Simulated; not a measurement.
Born–Oppenheimer molecular dynamics of BrClH₄Sn (7 atoms, charge 0, multiplicity 1). It starts at the highest image of a converged band. Of that band: Neighbouring images differ by up to 1.5 eV, so the band resolves the path poorly. A vibrational analysis at the climbing image gives one clearly imaginary mode, 1034i cm⁻¹: a first-order saddle point.

All numbers below come from RKS B3LYP-D4/def2-SVP.

```yaml
ensemble: NVE (velocity Verlet)
time_step: 0.5 fs
steps_asked: 200
starting_velocities_drawn_for: 300 K
seed: 5358
```

Frames 5 fs apart, positions in Å, forces in eV/Å.

Velocities at 5 fs (Å/ps):

```
Sn -0.91 0.09 1.03
H -16.80 -1.07 -9.99
Cl 1.92 0.97 0.01
H 17.16 12.28 -2.28
H 21.28 -5.21 -21.33
Br 0.23 -0.65 -1.01
H -0.82 0.94 -7.81
```

```xyz
7
Properties=species:S:1:pos:R:3:forces:R:3 time_fs=5 energy_less_start_eV=0.072 T=189
Sn 0.198 0.140 -0.119 0.65 -0.11 -0.69
H -0.420 0.213 1.700 -0.37 -0.43 0.16
Cl 2.357 -0.157 -1.080 -0.01 0.05 0.07
H -0.607 1.428 -0.856 -0.25 0.06 -0.04
H -0.268 -1.506 -0.334 -0.23 0.08 0.21
Br 1.436 2.162 1.706 -0.04 -0.13 0.02
H 0.183 0.874 1.908 0.25 0.48 0.27
7
Properties=species:S:1:pos:R:3:forces:R:3 time_fs=10 energy_less_start_eV=0.109 T=131
Sn 0.194 0.140 -0.115 0.25 -0.26 -0.84
H -0.519 0.179 1.667 0.36 0.13 -0.04
Cl 2.366 -0.151 -1.080 -0.01 0.13 0.18
H -0.548 1.486 -0.867 -0.13 -0.22 0.08
H -0.194 -1.518 -0.414 -0.34 0.14 0.18
Br 1.437 2.158 1.701 -0.36 -0.38 0.28
H 0.203 0.931 1.897 0.23 0.45 0.15
7
Properties=species:S:1:pos:R:3:forces:R:3 time_fs=15 energy_less_start_eV=-0.040 T=363
Sn 0.191 0.140 -0.112 -0.42 -0.79 -0.57
H -0.549 0.160 1.619 0.46 -0.01 -0.48
Cl 2.376 -0.145 -1.078 -0.03 0.21 0.32
H -0.523 1.499 -0.865 -0.08 -0.16 -0.02
H -0.199 -1.500 -0.456 -0.34 0.03 -0.05
Br 1.437 2.154 1.697 -0.15 0.06 0.59
H 0.291 1.107 1.926 0.56 0.66 0.21
7
Properties=species:S:1:pos:R:3:forces:R:3 time_fs=20 energy_less_start_eV=-0.095 T=448
Sn 0.187 0.138 -0.111 -0.45 -1.38 -1.28
H -0.476 0.138 1.480 0.10 -0.18 0.35
Cl 2.385 -0.138 -1.074 -0.11 0.23 0.44
H -0.518 1.479 -0.871 -0.09 0.09 -0.24
H -0.284 -1.473 -0.510 -0.22 0.05 -0.27
Br 1.438 2.150 1.695 3.22 2.86 -0.28
H 0.417 1.365 2.031 -2.46 -1.67 1.26
7
Properties=species:S:1:pos:R:3:forces:R:3 time_fs=25 energy_less_start_eV=-0.254 T=694
Sn 0.182 0.134 -0.112 -0.32 -1.20 -2.31
H -0.386 0.073 1.439 -0.21 -0.20 1.21
Cl 2.393 -0.129 -1.068 -0.27 0.17 0.49
H -0.529 1.470 -0.922 0.06 -0.06 0.02
H -0.418 -1.429 -0.622 0.01 0.24 -0.17
Br 1.444 2.153 1.693 -0.98 -0.06 1.44
H 0.239 1.432 2.333 1.70 1.12 -0.69
7
Properties=species:S:1:pos:R:3:forces:R:3 time_fs=30 energy_less_start_eV=-0.531 T=1120
Sn 0.176 0.126 -0.118 -0.96 -1.22 -0.52
H -0.323 -0.036 1.611 0.36 -0.09 -0.88
Cl 2.400 -0.119 -1.058 -0.37 0.13 0.51
H -0.529 1.452 -0.970 0.12 0.01 0.26
H -0.551 -1.333 -0.772 0.18 0.20 0.04
Br 1.450 2.156 1.694 -0.05 0.56 0.98
H 0.341 1.683 2.526 0.72 0.41 -0.39
7
Properties=species:S:1:pos:R:3:forces:R:3 time_fs=35 energy_less_start_eV=-0.619 T=1256
Sn 0.168 0.117 -0.125 -0.69 -1.23 -0.28
H -0.191 -0.165 1.619 0.27 0.03 -1.00
Cl 2.404 -0.108 -1.044 -0.42 0.11 0.52
H -0.502 1.444 -0.960 0.04 0.36 0.26
H -0.646 -1.197 -0.917 0.14 -0.15 0.05
Br 1.456 2.161 1.697 1.52 1.01 -0.47
H 0.533 2.019 2.719 -0.85 -0.13 0.92
7
Properties=species:S:1:pos:R:3:forces:R:3 time_fs=40 energy_less_start_eV=-0.498 T=1071
Sn 0.159 0.105 -0.133 -0.34 -0.63 -2.45
H 0.000 -0.296 1.439 -0.09 -0.33 1.14
Cl 2.406 -0.096 -1.027 -0.41 0.11 0.45
H -0.462 1.512 -0.886 0.07 0.22 0.35
H -0.706 -1.091 -1.051 0.13 -0.18 0.06
Br 1.466 2.170 1.701 -0.75 1.07 2.65
H 0.596 2.309 3.016 1.39 -0.26 -2.19
7
Properties=species:S:1:pos:R:3:forces:R:3 time_fs=45 energy_less_start_eV=-0.787 T=1515
Sn 0.149 0.091 -0.145 -0.29 -0.68 -1.51
H 0.178 -0.491 1.449 -0.16 0.00 0.08
Cl 2.405 -0.084 -1.007 -0.36 0.11 0.30
H -0.406 1.627 -0.728 0.07 -0.19 0.40
H -0.736 -1.021 -1.167 0.14 0.02 0.22
Br 1.474 2.181 1.710 1.35 0.34 -0.92
H 0.913 2.551 2.909 -0.74 0.40 1.43
7
Properties=species:S:1:pos:R:3:forces:R:3 time_fs=50 energy_less_start_eV=-0.757 T=1470
Sn 0.139 0.077 -0.160 0.20 -1.07 0.17
H 0.312 -0.683 1.490 -0.40 0.60 -1.16
Cl 2.401 -0.070 -0.985 -0.28 0.13 0.14
H -0.338 1.704 -0.481 -0.08 -0.29 0.16
H -0.736 -0.954 -1.237 -0.04 -0.04 0.10
Br 1.486 2.194 1.720 0.41 1.16 1.43
H 1.153 2.868 2.990 0.20 -0.49 -0.85
7
Properties=species:S:1:pos:R:3:forces:R:3 time_fs=55 energy_less_start_eV=-0.726 T=1424
Sn 0.129 0.060 -0.175 0.29 -0.56 -0.51
H 0.356 -0.752 1.304 -0.32 0.05 0.16
Cl 2.395 -0.056 -0.961 -0.15 0.16 -0.04
H -0.289 1.715 -0.197 -0.24 -0.22 -0.17
H -0.745 -0.896 -1.285 -0.19 -0.06 -0.12
Br 1.499 2.209 1.731 0.42 1.89 2.35
H 1.381 3.102 2.986 0.19 -1.25 -1.68
7
Properties=species:S:1:pos:R:3:forces:R:3 time_fs=60 energy_less_start_eV=-0.651 T=1309
Sn 0.119 0.042 -0.192 -0.10 -0.12 -1.48
H 0.329 -0.825 1.167 -0.12 -0.69 1.30
Cl 2.388 -0.041 -0.939 -0.07 0.16 -0.17
H -0.295 1.672 0.049 -0.30 -0.14 -0.38
H -0.791 -0.847 -1.352 -0.01 0.16 0.01
Br 1.514 2.230 1.749 0.20 -1.44 -1.58
H 1.659 3.144 2.710 0.40 2.08 2.31
```

Of the whole run (100 fs, mean temperature of the second half 1611 K): The conserved energy stayed within 0.29 meV per atom of its start (net change 0.17 meV per atom), so the integration is sound. The kinetic energy rose, since the run started high on the potential surface and went downhill. It ends in pieces (BrH + ClH3Sn), so much of that is their flight and rotation, not heat. A run of 0.1 ps of so small a system gives no equilibrium averages. The orbitals stay closed-shell, which can raise the energy where a bond breaks towards radicals; this wasn't checked here.

Time of the run: 8.1 min on 2 threads of Arm Neoverse V2, on a shared host, peak memory 0.23 GiB.
